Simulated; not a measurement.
Task: Es37+, 62 electrons, occupied as [Kr] 4d10 4f14 5s2 (the NIST ground configuration). Calculated with a radial shooting solver on a logarithmic mesh with Libxc functionals: Dirac Kohn-Sham, PBE, spin-unpolarised, spherical densities, finite nucleus; Fermi nuclear charge, rms radius 5.85 fm (estimated from 0.836 A^(1/3) + 0.57 fm). Some entries of the table are withheld. Estimate them.

orbital  occ.  eigenvalue (Ry)  <r> (bohr)
1s1/2       2        -10278.60     0.01220
2s1/2       2        -2048.712     0.05030
2p1/2       2        -1986.825     0.04023
2p3/2       4        -1578.589     0.05145
3s1/2       2        -594.2555      0.1313
3p1/2       2        -565.3872         (1)
3p3/2       4        -469.1290         (2)
3d3/2       4        -423.6607      0.1223
3d5/2       6        -404.9634      0.1281
4s1/2       2        -219.5283      0.2810
4p1/2       2        -206.0556      0.2776
4p3/2       4        -179.3498      0.3140
4d3/2       4        -158.0324      0.3062
4d5/2       6        -153.1649      0.3163
4f5/2       6              (3)      0.2954
4f7/2       8              (4)      0.3000
5s1/2       2        -108.3211      0.5310

Result: 
(1) 3p1/2 <r> (bohr): 0.1226
(2) 3p3/2 <r> (bohr): 0.1426
(3) 4f5/2 eigenvalue (Ry): -125.2469
(4) 4f7/2 eigenvalue (Ry): -123.8565

Time and hardware: the calculation behind this took 0.12 s (wall time) on one thread (processor not recorded).
